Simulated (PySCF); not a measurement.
## How methods differ on the ionisation energy of Ds⁹⁶⁺

Ds⁹⁶⁺ [Ne] 3s2 3p2 (3P) → Ds⁹⁷⁺ [Ne] 3s2 3p1 (2P), as a difference of total energies. Computed with PySCF 2.14 in an even-tempered Gaussian basis (16 s from 41 bohr⁻², ratio 2.5; 13 p from 54 bohr⁻², ratio 2.5; 4 d from 200 bohr⁻², ratio 2.7; 4 f from 300 bohr⁻², ratio 2.7), with the spin-free X2C one-electron Hamiltonian (Gaussian nucleus). Correlated levels: outer shells: 1s2 frozen; virtual orbitals above 40 to 60 times the deepest correlated orbital energy dropped. The calculations carry no spin-orbit coupling.

```json
{"method": "UHF", "ionisation energy (eV)": "16429.6"}
{"method": "LDA", "ionisation energy (eV)": "16428.4"}
{"method": "PBE", "ionisation energy (eV)": "16431.7"}
{"method": "PBE0", "ionisation energy (eV)": "16431.5"}
{"method": "r2SCAN", "ionisation energy (eV)": "16433.3"}
{"method": "revPBE", "ionisation energy (eV)": "16431.6"}
{"method": "TPSS", "ionisation energy (eV)": "16432.3"}
{"method": "MP2 (outer shells)", "ionisation energy (eV)": "16430.6"}
{"method": "SCS-MP2 (outer shells)", "ionisation energy (eV)": "16430.4"}
```

Spin-orbit coupling is strong in these open shells (close to jj coupling). The scalar numbers leave it out and a first-order estimate fails, so it can dominate the gap to the real levels.

Breit and QED terms and the two-electron picture change are absent.

For comparison: 18400 ± 400 eV (theoretical estimate listed by NIST; NIST Atomic Spectra Database, ionization energies).
